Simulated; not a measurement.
Reactions of `[OH][GeH2][O][SiH3]`.

Computed with an electronic-structure code on PBE0-D4/def2-TZVP structures; ΔE is electronic, products minus reactants. CCSD(T)/CBS is the MP2 limit (def2-TZVPP, def2-QZVPP) plus CCSD(T) − MP2 in def2-TZVPP, frozen cores. This one scheme is used for every species. Elements past krypton have def2 core potentials. For Ge, Sb, Se, Sn outer-core shells are correlated without core-valence functions, which leaves a few kJ/mol of doubt a bond. Scalar relativity is left out up to krypton. One conformer a species, not always the lowest.

```
                                                                           reaction  MP2/CBS(def2) (kcal/mol)  CCSD/CBS(def2) (kcal/mol)
      `[OH][GeH2][O][SiH3]` + `[OH][Sn][F]` → `[F][Sn][O][SiH3]` + `[OH][GeH2][OH]`                      -1.9                       -1.8
                                     `[OH][GeH2][O][SiH3]` → `[SiH3][O][GeH]` + H₂O                      38.3                       35.3
                    `[OH][GeH2][O][SiH3]` + `CCCF` → `FCC[SiH3]` + `C[O][GeH2][OH]`                      43.3                       42.3
                 `[OH][GeH2][O][SiH3]` + silanol → `[SiH3][O][GeH2][O][SiH3]` + H₂O                      -4.5                       -4.6
                    `[OH][GeH2][O][SiH3]` + acetylene → `C#[C][GeH2][OH]` + silanol                       9.5                       10.2
  `[OH][GeH2][O][SiH3]` + `CO[SiH](N)Cl` → `CO[Si](N)([SiH3])Cl` + `[OH][GeH2][OH]`                      27.0                       26.5
                         `[OH][GeH2][O][SiH3]` + H₂Se → `[OH][GeH2][SeH]` + silanol                      -2.8                       -1.6
                                      `[OH][GeH2][O][SiH3]` → `[OH][GeH]` + silanol                      40.9                       37.8
                               `[OH][GeH2][O][SiH3]` + H₂ → `[SiH3][O][GeH3]` + H₂O                       6.8                        4.6
`[OH][GeH2][O][SiH3]` + `[NH2][SbH][OH]` → `[OH][SbH][NH][SiH3]` + `[OH][GeH2][OH]`                       9.6                       10.7
```

(1) Give the CCSD(T)/CBS values in the same order. (An estimate is asked.)

Largest T1 diagnostic: 0.018, for `[OH][Sn][F]`.

Answers

(1) The calculation gave: -1.7, 35.6, 41.7, -4.6, 9.9, 25.5, -1.9, 38.0, 5.5, 10.1 kcal/mol.

Wall-clock times of runs on species here (2 to 14 atoms): PBE0-D4/def2-TZVPP single point (22 runs), 0.05 to 6.5 s each on 2 to 8 threads, plus one NVIDIA H100 GPU for one of the runs; MP2/def2-QZVPP single point (15 runs), 3.6 to 35 s each on 2 to 8 threads, plus one NVIDIA H100 GPU for one of the runs; PBE0-D4/def2-TZVP relaxation (22 runs), 0.15 s to 1.8 min each on 2 to 8 threads, plus one NVIDIA H100 GPU for one of the runs; PBE0-D4/def2-TZVP vibrational analysis (18 runs), 0.15 s to 3.3 min each on 2 to 8 threads. They ran on various AMD EPYC, Arm Neoverse and Intel Xeon processors (where recorded). Some hosts and some GPUs were shared, so the times are rough. The program was a development build.
